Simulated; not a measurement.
Reactions of `CCCCNCCCC`.

Computed with an electronic-structure code on PBE0-D4/def2-TZVP structures; ΔE is electronic, products minus reactants. CCSD(T)/CBS is the MP2 limit (def2-TZVPP, def2-QZVPP) plus CCSD(T) − MP2 in def2-TZVPP, frozen cores. This one scheme is used for every species, atoms too. For atomizations the MP2-based limit and the directly extrapolated one differ by several kJ/mol either way, and by 10 to 25 for some Ge, Se and Sn compounds, so smaller differences from it don't rank the levels. Functionals use def2-TZVPP. No spin–orbit coupling; open shells (•) take unrestricted orbitals. Spin–orbit coupling would lower the free atoms: a little for C. Each species was taken in one conformer, which may not be the lowest.

```json
{"reaction": "`CCCCNCCCC` → 8 C• + 19 H• + N•", "CCSD(T)/CBS(def2) (kJ/mol)": "?"}
{"reaction": "`CCCCNCCCC` + `CCS` → `CCCSCC` + `CCCCNC`", "CCSD(T)/CBS(def2) (kJ/mol)": "?"}
{"reaction": "`CCCCNCCCC` + H₂ → `CCCCNC` + `CCC`", "CCSD(T)/CBS(def2) (kJ/mol)": "-54"}
{"reaction": "`CCCCNCCCC` + `CCO` → `CCCOCC` + `CCCCNC`", "CCSD(T)/CBS(def2) (kJ/mol)": "36"}
{"reaction": "`CCCCNCCCC` + HCl → `CCCCCl` + `CCCCN`", "CCSD(T)/CBS(def2) (kJ/mol)": "-6"}
{"reaction": "`CCCCNCCCC` + `C=CC(=O)O` → `C=CC(=O)OCCCC` + `CCCCN`", "CCSD(T)/CBS(def2) (kJ/mol)": "8"}
{"reaction": "`CCCCNCCCC` + CH₃NH₂ → `CCCCNC` + `CCCCN`", "CCSD(T)/CBS(def2) (kJ/mol)": "-1"}
{"reaction": "`CCCCNCCCC` + H₂S → `CCCS` + `CCCCNC`", "CCSD(T)/CBS(def2) (kJ/mol)": "14"}
{"reaction": "`CCCCNCCCC` + CH₃NH₂ → `CCCNC` + `CCCCNC`", "CCSD(T)/CBS(def2) (kJ/mol)": "?"}
{"reaction": "`CCCCNCCCC` + `CCCC` → `CCCCC(C)CC` + `CCCCN`", "CCSD(T)/CBS(def2) (kJ/mol)": "-24"}
```

Fill in the missing values. (An estimate is asked.)

The program gave: `CCCCNCCCC` → 8 C• + 19 H• + N•: +11039.4 kJ/mol; `CCCCNCCCC` + `CCS` → `CCCSCC` + `CCCCNC`: +5.1 kJ/mol; `CCCCNCCCC` + CH₃NH₂ → `CCCNC` + `CCCCNC`: +27.3 kJ/mol.

Largest T1 diagnostic: 0.015, for `C=CC(=O)O`.

Wall times of runs on species here (2 to 28 atoms): CCSD(T)/def2-QZVPP single point (3 runs), 0.15 to 8 s each on 2 threads; PBE0-D4/def2-TZVP relaxation (19 runs), 0.15 to 40 s each on 2 to 6 threads, plus one NVIDIA H100 GPU for 6 of the runs; MP2/def2-QZVPP single point (16 runs), 3.5 to 39 s each on 2 to 6 threads, plus one NVIDIA H100 GPU for 7 of the runs; PBE0-D4/def2-TZVP vibrational analysis (11 runs), 0.15 s to 3.1 min each on 2 to 4 threads. They ran on various AMD EPYC and Intel Xeon processors (where recorded). Some hosts and some GPUs were shared with other jobs. The program was a development build.
